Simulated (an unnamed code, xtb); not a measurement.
## Two conformers of CHF3Ge

We compare a, `[F][Ge][CH](F)F`, a singlet, with b, `[F][Ge][CH](F)F`, a singlet. Both are isolated molecules in the gas phase, relaxed with B3LYP-D3(BJ)/def2-SVP.

a (Å):

```xyz
6

C    -0.0957    0.3422   -0.1588
F    -0.0020   -0.9127   -0.6857
F    -1.9835    1.9996    1.0989
F     0.6749    1.1880   -0.9312
Ge   -1.9828    1.1188   -0.4327
H     0.3233    0.3339    0.8639
```

b (Å):

```
atom    x (Å)    y (Å)   z (Å)
   C  -3.3188   1.1283  1.5262
   F  -1.0550  -0.1473  2.5843
   F  -3.8755   0.1050  2.2134
   F  -3.3116   2.2532  2.3447
  Ge  -1.2743   0.9787  1.2502
   H  -3.9638   1.3607  0.6576
```

Estimate E(b) − E(a) at the level CCSD(T)/def2-SVP + ΔMP2/def2-TZVPP.

Calculated at CCSD(T)/def2-SVP + ΔMP2/def2-TZVPP: E(b) − E(a) = +9.5 kJ/mol, so structure a lies lower.

How the difference moves with the method:

```tsv
level	geometry	E(b) − E(a) (kJ/mol)	departure from the last row (kJ/mol)	job, with rough time for the two
B3LYP-D3(BJ)/def2-SVP	B3LYP-D3(BJ)/def2-SVP	+9.7	+0.1	optimisation, 51 s
HF/def2-SVP	B3LYP-D3(BJ)/def2-SVP	+14.0	+4.4	part of the CCSD(T) run
MP2/def2-SVP	B3LYP-D3(BJ)/def2-SVP	+10.2	+0.7	part of the CCSD(T) run
CCSD(T)/def2-SVP	B3LYP-D3(BJ)/def2-SVP	+10.3	+0.8	single point
CCSD(T)/def2-SVP + ΔMP2/def2-TZVPP	B3LYP-D3(BJ)/def2-SVP	+9.5		single point, 26 s
```

The levels shown agree on the order. The largest departure from CCSD(T)/def2-SVP + ΔMP2/def2-TZVPP is that of HF/def2-SVP, 4.4 kJ/mol. Levels run at GFN2-xTB geometries aren't shown. The last row adds to CCSD(T) the change of the MP2 difference between the two basis sets, here −0.8 kJ/mol.

With harmonic frequencies from B3LYP-D3(BJ)/def2-SVP (ideal gas, rigid rotor, one conformer each, 298.15 K, 1 atm): on the last row, ΔE + ΔZPE = +9.7 kJ/mol. A mode under 50 cm⁻¹ makes harmonic enthalpies and free energies unreliable, so none is given.

The correlated steps freeze 13 core orbitals; the filled d shell of Ge is correlated, in a basis made for valence electrons. Run with the unnamed code; the last row on 1 thread of Intel(R) Xeon(R) 6975P-C (Granite Rapids) on a shared host.

Timing: 14 timed runs behind this (inputs of 6 atoms), on one thread of Intel Xeon 6975P-C (Granite Rapids). The machines were shared, and the unnamed code was a development build.
